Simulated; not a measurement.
Isolated molecules relaxed with PBE0-D4/def2-TZVP; ΔE leaves out vibrations. CBS: MP2 limit from def2 TZ/QZ plus the TZ coupled-cluster correction, frozen cores. Functionals use def2-TZVPP. B3LYP here is the variant with VWN-RPA as its local correlation; programs differ in this. For Ge outer-core shells are correlated without core-valence functions, which leaves a few kJ/mol of doubt a bond. Scalar relativity is left out up to krypton. One conformer a species, not always the lowest. Close contacts that the SMILES don't draw, and that count in the energies: O···B 1.68 Å in `BC(N)=O`.

`BC(N)=O` + `[SiH3][GeH2][CH2]S` → `B[CH2][GeH2][SiH3]` + `NC(=O)S`  (formal exchange of groups at a B–C bond)

(1) Is it downhill or uphill in electronic energy at CCSD(T)/CBS, and by how much? (Estimate.)

(2) What do these levels give: PBE-D4, B3LYP-D4, ωB97X-V, ωB97M-V, PBE, r2SCAN, PBE0, B3LYP, HF/def2-TZVPP, HF/def2-QZVPP, MP2/CBS(def2), CCSD/CBS(def2)? (Best estimate.)

Largest T1 diagnostic among the species: 0.016.

## Answers

(1) The program gave: Downhill: ΔE = -9.3 kcal/mol.

(2) The calculation gave: PBE-D4 -9.1, B3LYP-D4 -10.1, ωB97X-V -8.0, ωB97M-V -8.2, PBE -8.9, r2SCAN -10.6, PBE0 -9.0, B3LYP -9.7, HF/def2-TZVPP -11.3, HF/def2-QZVPP -11.4, MP2/CBS(def2) -9.6, CCSD/CBS(def2) -9.3 kcal/mol.

In def2-TZVPP, CCSD(T) changes the Hartree–Fock value by +2.3 kcal/mol (the triples alone add −0.0 kcal/mol) and MP2 changes it by +2.0 kcal/mol.

Wall-clock times of runs on species here (7 to 13 atoms): PBE-D4/def2-TZVPP single point (4 runs), 0.85 to 3.5 s each; B97M-V/def2-TZVPP single point (3 runs), 2.3 to 14 s each; MP2/def2-QZVPP single point (4 runs), 5.5 to 39 s each; CCSD(T)/def2-TZVPP single point (4 runs), 13 s to 4.8 min each. They ran on 2 to 4 threads of various AMD EPYC and Arm Neoverse processors (where recorded). Some hosts were shared with other jobs. The program was a development build.
